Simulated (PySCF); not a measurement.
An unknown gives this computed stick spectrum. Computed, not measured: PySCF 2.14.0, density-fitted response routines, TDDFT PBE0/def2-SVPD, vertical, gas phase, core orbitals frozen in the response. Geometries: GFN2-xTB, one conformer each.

```json
{"state": "S1", "E (eV)": "4.21", "f": "0.0022"}
{"state": "S2", "E (eV)": "4.91", "f": "0.474"}
{"state": "S3", "E (eV)": "5.00", "f": "0.0000"}
{"state": "S4", "E (eV)": "5.94", "f": "0.101"}
{"state": "S5", "E (eV)": "5.96", "f": "0.0017"}
{"state": "S6", "E (eV)": "6.03", "f": "0.0009"}
{"state": "S7", "E (eV)": "6.17", "f": "0.0002"}
{"state": "S8", "E (eV)": "6.85", "f": "0.011"}
```

Triplets computed (Tamm–Dancoff): 3.05, 3.44, 4.72 eV.

**Question.** Which candidate is it? All have the formula C7H6N2.
A. `N#CCC[C@H]1C=C1C#N`
B. `C#C/C(C#N)=N\C1CC1`
C. `C#CC1=C(C)C=NN=C1`
D. `N#CC(C#N)[C@@H]1C=CC1`

**Answer.** B. Its S1 lies at 4.21 eV; the nearest of the others has S1 at 5.08 eV. S1 is HOMO-1→LUMO (96%). Löwdin shares by element: HOMO carbon 40% or more, nitrogen 16% or more (atoms not listed hold the other 45%); LUMO nitrogen 39%, carbon 31% or more (atoms not listed hold the other 29%). At the same level the other candidates give, for their lowest levels:
- `N#CCC[C@H]1C=C1C#N`: 5.08 eV (f 0.001); 5.27 eV (f 0.127); 6.15 eV (f 0.005); 6.45 eV (f 0.000); 6.60 eV (f 0.003); T1 3.17 eV; HOMO -8.22, LUMO -2.27 eV
- `N#CC(C#N)[C@@H]1C=CC1`: 6.93 eV (f 0.045); 6.96 eV (f 0.011); 7.15 eV (f 0.165); 7.49 eV (f 0.001); 7.63 eV (f 0.002); T1 4.34 eV; HOMO -8.24, LUMO -0.63 eV
- `C#Cc1cnncc1C`: 3.13 eV (f 0.002); 3.94 eV (f 0.001); 5.08 eV (f 0.000); 5.23 eV (f 0.239); 5.29 eV (f 0.012); T1 2.50 eV; HOMO -6.67, LUMO -2.01 eV

Shape of the structure used: `[CH:1]#[C:2]/[C:3]([C:4]#[N:5])=[N:6]\[CH:7]1[CH2:8][CH2:9]1`: C3–N6–C7–C8 147°.

Run times: 4 timed runs behind this (TDDFT PBE0/def2-SVPD; inputs of 15 atoms) needed 55 to 92 s of wall time each, on one thread of Arm Neoverse N1 or Intel Xeon Platinum 8375C (where recorded). Some hosts were shared with other jobs.
